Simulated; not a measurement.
Program: an electronic-structure code.

The input (input.yaml):

```yaml
crystal:
  lattice:
    - [6.3, 0.0, 0.0]
    - [0.0, 6.3, 0.0]
    - [0.0, 0.0, 6.3]
  atoms:
    - { symbol: Mo, position: [0.0, 0.0, 0.0] }
    - { symbol: Mo, position: [0.5, 0.0, 0.0] }
    - { symbol: Mo, position: [0.0, 0.5, 0.0] }
    - { symbol: Mo, position: [0.0, 0.0, 0.5] }
    - { symbol: Mo, position: [0.25, 0.25, 0.25] }
    - { symbol: Mo, position: [0.5, 0.5, 0.0] }
    - { symbol: Mo, position: [0.5, 0.0, 0.5] }
    - { symbol: Mo, position: [0.75, 0.25, 0.25] }
    - { symbol: Mo, position: [0.0, 0.5, 0.5] }
    - { symbol: Mo, position: [0.25, 0.75, 0.25] }
    - { symbol: Mo, position: [0.25, 0.25, 0.75] }
    - { symbol: Mo, position: [0.5, 0.5, 0.5] }
    - { symbol: Mo, position: [0.75, 0.75, 0.25] }
    - { symbol: Mo, position: [0.75, 0.25, 0.75] }
    - { symbol: Mo, position: [0.25, 0.75, 0.75] }
    - { symbol: Mo, position: [0.75, 0.75, 0.75] }
    - { symbol: Na, position: [0.2497709, 0.5146048, 0.6088578] }
basis:
  ecutwfc: 420.0
kpoints:
  mp_grid: { grid: [3, 3, 3] }
hamiltonian:
  xc: pbe
scf:
  occupations: { method: gaussian, width: 0.05 }
  lower_state_search: "off"
  max_iter: 87
neb:
  images: 3
  f_tol: 0.05
  max_iterations: 8
  order_check: false
  final_atoms:
    - { symbol: Mo, position: [0.0, 0.0, 0.0] }
    - { symbol: Mo, position: [0.5, 0.0, 0.0] }
    - { symbol: Mo, position: [0.0, 0.5, 0.0] }
    - { symbol: Mo, position: [0.0, 0.0, 0.5] }
    - { symbol: Mo, position: [0.25, 0.25, 0.25] }
    - { symbol: Mo, position: [0.5, 0.5, 0.0] }
    - { symbol: Mo, position: [0.5, 0.0, 0.5] }
    - { symbol: Mo, position: [0.75, 0.25, 0.25] }
    - { symbol: Mo, position: [0.0, 0.5, 0.5] }
    - { symbol: Mo, position: [0.25, 0.75, 0.25] }
    - { symbol: Mo, position: [0.25, 0.25, 0.75] }
    - { symbol: Mo, position: [0.5, 0.5, 0.5] }
    - { symbol: Mo, position: [0.75, 0.75, 0.25] }
    - { symbol: Mo, position: [0.75, 0.25, 0.75] }
    - { symbol: Mo, position: [0.25, 0.75, 0.75] }
    - { symbol: Mo, position: [0.75, 0.75, 0.75] }
    - { symbol: Na, position: [0.2506065815, 0.369951193, 0.5012252693] }
  optimiser: quickmin
```

Command:

```bash
$ dft run input.yaml --threads 4 --pin off --max-ram 10240MiB --backend cpu --events-out ev --progress --plain --runs-dir out
```

Task: What happens when this is run?

Result: The input was rejected before any iteration.

```
Error: YAML parse error: error: line 57 column 14: unknown variant `quickmin`, expected one of quadratic_models, fire, lbfgs
  --> <input>:57:14
   |
55 |     - { symbol: Mo, position: [0.75, 0.75, 0.75] }
56 |     - { symbol: Na, position: [0.2506065815, 0.369951193, 0.5012252693] }
57 |   optimiser: quickmin
   |              ^ unknown variant `quickmin`, expected one of quadratic_models, fire, lbfgs
58 | checkpoint: { write: ck, compress: false, write_wavefunctions: false, write_ev…
```

The PBE path search behind this (17 atoms in its input) lasted 0.03 s of wall time on 4 threads of Intel Xeon Platinum 8488C (Sapphire Rapids). The host was shared with other jobs. The program was a development build.
